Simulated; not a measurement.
`I[SiH]1C[SiH2]1` + H₂O → `O[SiH]1C[SiH2]1` + HI at 400 K and 1 bar (formal hydrolysis of the Si–I bond).

Gas-phase electronic energies from the program, PBE0-D4/def2-TZVP geometries. CCSD(T)/CBS is the MP2 limit (def2-TZVPP, def2-QZVPP) plus CCSD(T) − MP2 in def2-TZVPP, frozen cores. This one scheme is used for every species. def2 core potentials past Kr. For I outer-core shells are correlated without core-valence functions, which leaves a few kJ/mol of doubt a bond. One conformer a species, not always the lowest. Close contacts that the SMILES don't draw, and that count in the energies: H···Si 1.63 Å in `O[SiH]1C[SiH2]1`.

| species | CCSD(T)/CBS energy (Eh) | H − E (kJ/mol) | S (J/(mol·K)) |
| --- | --- | --- | --- |
| `I[SiH]1C[SiH2]1` | -916.65861 | 168.0 | 382.6 |
| H₂O | -76.37941 | 69.8 | 198.6 |
| `O[SiH]1C[SiH2]1` | -694.98847 | 203.5 | 352.7 |
| HI | -298.03592 | 25.7 | 215.0 |

H − E and S are ideal-gas, rigid-rotor, harmonic terms from PBE0-D4/def2-TZVP, for one conformer and one mirror image of each species. 1 Eh = 2625.50 kJ/mol, R = 8.31446 J/(mol·K).

By hand: ΔE, ΔH, ΔS and ΔG.

ΔE = (-694.98847) + (-298.03592) − (-916.65861) − (-76.37941) = 0.01363 Eh = 35.8 kJ/mol. Δ(H − E) = 203.5 + 25.7 − 168.0 − 69.8 = -8.6, so ΔH = 27.2 kJ/mol. ΔS = 352.7 + 215.0 − 382.6 − 198.6 = -13.5 J/(mol·K). ΔG = 27.2 − 400 × (-13.5)/1000 = 32.6 kJ/mol.

By hand: the equilibrium constant, and the temperature at which ΔG would vanish if ΔH and ΔS stayed fixed.

log₁₀ K = −ΔG/(RT ln 10) = -4.3. ΔH and −TΔS have one sign here, so there is no such temperature.

The number of gas molecules stays the same, so ΔS is small and ΔH decides. A doubt of 5 kJ/mol in ΔE shifts log₁₀ K by 0.7 here. Other conformers and mirror images would add mixing entropy, several J/(mol·K) or more a flexible species. These are equilibria of isolated gas molecules and say nothing of rates. Largest T1 diagnostic: 0.014 (customary marks: 0.02 for closed shells, 0.045 for open ones).

Wall-clock times of runs on species here (2 to 10 atoms): PBE0-D4/def2-TZVPP single point (4 runs), 0.2 to 3.5 s each; PBE0-D4/def2-TZVP relaxation (4 runs), 0.8 to 34 s each; MP2/def2-QZVPP single point (2 runs), 19 to 24 s each; PBE0-D4/def2-TZVP vibrational analysis (4 runs), 0.8 s to 2.3 min each. They ran on 2 to 4 threads of Arm Neoverse V2 (where recorded). Some hosts were shared, so the times are rough. The program was a development build.
